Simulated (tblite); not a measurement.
Record of a relaxation.

Compound: C6H11FOSi.
Atom-mapped SMILES: `[CH2:1]=[C:2]([CH3:3])[Si@@H:4]([CH:5]=[O:6])[C@@H:7]([CH3:8])[F:9]` (hydrogens: H10, H11 on C1; H12, H13, H14 on C3; H15 on Si4; H16 on C5; H17 on C7; H18, H19, H20 on C8)

Computed with GFN2-xTB (tblite), gas phase: L-BFGS steps from a force-field or distance-geometry start until the largest atomic force falls under 0.01 eV/Å. 3 of its 299 geometries are shown.

Step 0: E = -785.7282 eV, largest atomic force 3.016 eV/Å
```
atom  x, y, z in Å  |  force x, y, z in eV/Å
C1     -1.738   -1.398    0.433   -0.349  -0.250   0.131
C2     -1.423   -0.222   -0.124   -1.156  -1.163   0.702
C3     -2.546    0.706   -0.384   -0.801   0.208  -0.862
Si4     0.322    0.176   -0.501    0.056  -1.482  -0.614
C5      0.478    1.831   -1.251   -0.902   2.477  -1.465
O6     -0.427    2.385   -1.868    1.070  -0.581   0.613
C7      1.466   -0.017    0.970    0.225  -0.646   0.512
C8      2.554   -1.031    0.621   -0.151  -0.570   0.992
F9      2.078    1.197    1.218    0.024   0.189   0.501
H10    -0.982   -2.150    0.676   -0.502   0.324  -0.046
H11    -2.805   -1.619    0.654    1.061  -0.086  -0.120
H12    -2.643    1.370    0.476   -0.181   0.120  -0.308
H13    -2.417    1.280   -1.321    0.137  -0.075   0.686
H14    -3.469    0.111   -0.527    0.316   0.479   0.324
H15     0.793   -0.807   -1.499    0.005   0.115  -0.144
H16     1.438    2.361   -1.153    0.167   0.154  -0.020
H17     0.914   -0.354    1.888    0.549   0.515  -0.474
H18     3.009   -1.360    1.579   -0.002  -0.020  -0.768
H19     3.318   -0.562    0.004   -0.174  -0.181  -0.027
H20     2.076   -1.889    0.108    0.610   0.472   0.389
```

Step 149: E = -786.2378 eV, largest atomic force 0.073 eV/Å
```
atom  x, y, z in Å  |  force x, y, z in eV/Å
C1     -1.662   -1.367    0.612   -0.004  -0.005  -0.012
C2     -1.432   -0.273   -0.105   -0.017   0.012  -0.017
C3     -2.558    0.601   -0.569   -0.012   0.023  -0.004
Si4     0.323    0.225   -0.618    0.017  -0.005  -0.006
C5      0.352    2.108   -1.016   -0.008   0.025  -0.049
O6      0.097    2.538   -2.112   -0.002   0.007   0.073
C7      1.543   -0.070    0.854    0.017  -0.008   0.012
C8      2.501   -1.226    0.629   -0.002  -0.014  -0.004
F9      2.293    1.091    1.048    0.007   0.006   0.002
H10    -0.866   -2.007    0.951    0.013  -0.011   0.024
H11    -2.662   -1.668    0.885   -0.016  -0.016   0.018
H12    -2.497    1.577   -0.087    0.000  -0.001  -0.010
H13    -2.495    0.768   -1.643    0.014  -0.012   0.005
H14    -3.523    0.157   -0.334   -0.001   0.005  -0.001
H15     0.761   -0.509   -1.811    0.007   0.013   0.005
H16     0.609    2.815   -0.198   -0.015  -0.008  -0.032
H17     1.008   -0.213    1.801   -0.005   0.008  -0.002
H18     3.177   -1.339    1.474   -0.001   0.010   0.003
H19     3.092   -1.052   -0.266    0.012  -0.007  -0.002
H20     1.934   -2.143    0.503   -0.005  -0.020  -0.003
```

Step 298: E = -786.3131 eV, largest atomic force 0.009 eV/Å
```
atom  x, y, z in Å  |  force x, y, z in eV/Å
C1     -1.613   -0.989    0.927    0.000   0.009   0.000
C2     -1.350   -0.237   -0.137   -0.005   0.000  -0.003
C3     -2.428    0.157   -1.101   -0.004  -0.003  -0.002
Si4     0.358    0.469   -0.520   -0.008   0.000  -0.004
C5      0.252    2.396   -0.454    0.005   0.005  -0.004
O6     -0.702    3.015   -0.853   -0.004  -0.006   0.002
C7      1.691   -0.054    0.767   -0.003   0.005  -0.001
C8      2.221   -1.463    0.569   -0.003   0.001   0.001
F9      2.756    0.841    0.639    0.004  -0.001  -0.002
H10    -0.852   -1.273    1.635    0.005  -0.007   0.001
H11    -2.608   -1.352    1.134    0.003  -0.001  -0.003
H12    -2.473    1.242   -1.180    0.005  -0.002   0.005
H13    -2.207   -0.233   -2.092    0.003   0.001   0.001
H14    -3.399   -0.218   -0.783    0.002   0.003  -0.003
H15     0.834    0.116   -1.866   -0.002   0.000   0.002
H16     1.119    2.946   -0.036   -0.001   0.002   0.002
H17     1.348    0.075    1.800    0.002   0.000   0.004
H18     2.986   -1.695    1.307    0.003  -0.001  -0.001
H19     2.657   -1.560   -0.422    0.000  -0.003   0.002
H20     1.405   -2.173    0.663   -0.001  -0.001   0.002
```

Q: Summarise the path.

A: The energy falls by 56.44 kJ/mol from step 0 to step 298; nine tenths of that is first reached at step 187. It rises by more than 0.2 meV at steps 139 and 190. The largest force goes from 3.016 to 0.009 eV/Å. Among the bonds Si4–C5 changes most, from 1.824 to 1.931 Å; the atoms move by 0.969 Å rms after alignment.

Q: Follow the three bonds and two angles with the largest change from start to end.

A: 
```tsv
step	E above end (kJ/mol)	largest force (eV/Å)	Si4–C5 (Å)	C2–Si4 (Å)	Si4–C7 (Å)	C3–C2–Si4 (°)	C2–Si4–H15 (°)
0	56.44	3.016	1.824	1.829	1.873	123.4	107.4
13	14.00	0.181	1.935	1.893	1.941	119.2	110.6
26	11.45	0.143	1.922	1.895	1.942	118.4	111.2
39	9.98	0.055	1.932	1.895	1.936	118.8	111.4
52	9.41	0.049	1.924	1.893	1.937	118.3	112.9
65	8.94	0.036	1.929	1.894	1.936	117.7	111.1
78	8.71	0.039	1.929	1.896	1.935	117.9	111.3
91	8.56	0.032	1.929	1.895	1.939	117.7	111.6
104	8.41	0.020	1.929	1.896	1.936	117.1	111.7
117	8.21	0.042	1.928	1.896	1.936	117.5	112.4
130	8.01	0.040	1.927	1.896	1.936	117.4	112.1
143	7.45	0.041	1.926	1.897	1.934	117.3	110.8
155	7.13	0.047	1.927	1.897	1.935	116.9	112.0
168	6.35	0.106	1.927	1.896	1.933	116.0	112.1
181	5.82	0.041	1.926	1.895	1.931	115.1	112.9
194	5.07	0.129	1.926	1.894	1.929	115.2	113.2
207	4.30	0.057	1.930	1.895	1.928	116.0	113.2
220	3.24	0.074	1.926	1.892	1.926	115.3	112.9
233	1.91	0.136	1.926	1.893	1.925	115.5	112.3
246	0.90	0.068	1.932	1.891	1.924	114.6	111.7
259	0.49	0.054	1.929	1.889	1.922	114.4	112.4
272	0.33	0.050	1.929	1.889	1.924	114.5	112.6
285	0.06	0.018	1.931	1.888	1.926	114.9	112.6
298	0.00	0.009	1.931	1.888	1.925	115.0	112.8
```

The cost below is that of the whole relaxation. Time: 4.2 s of wall time. Hardware: Arm Neoverse N1, one thread, no GPU, shared host with 64 logical CPUs at a one-minute load of 60.
